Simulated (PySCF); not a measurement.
Finite-field polarisability of Cl⁺ (chlorine, charge +1)

[Ne] 3s2 3p4, high-spin 3P determinant. Calculation: PySCF 2.14, in aug-cc-pCVTZ-DK (8s7p5d3f, 75 functions); scalar relativity by spin-free X2C-1e. Frozen: [Ne]. Energy changes in a uniform field (μhartree):

```
axis  F (au)        HF       MP2      CCSD   CCSD(T)
   x  0.0049  -101.449  -100.952  -100.397  -100.483
   x  0.0098  -405.843  -403.860  -401.644  -401.989
   y  0.0048  -101.280  -102.096  -101.837  -102.068
   y  0.0096  -405.227  -408.501  -407.464  -408.388
```

By symmetry the remaining axis equals x.

(1) Derive α along x at CCSD(T) from the two fields.

(2) And the mean polarisability at each level?

## Answers

(1) With ΔE = −αF²/2 − γF⁴/24, α = −(16 ΔE(F) − ΔE(2F))/(6F²) = 8.370 bohr³.

(2) The components xx, yy, zz at CCSD(T) are 8.370, 8.859, 8.370, the third axis being equal by symmetry to one of the two computed. Means: HF 8.564, MP2 8.560, CCSD 8.521, CCSD(T) 8.533 bohr³.
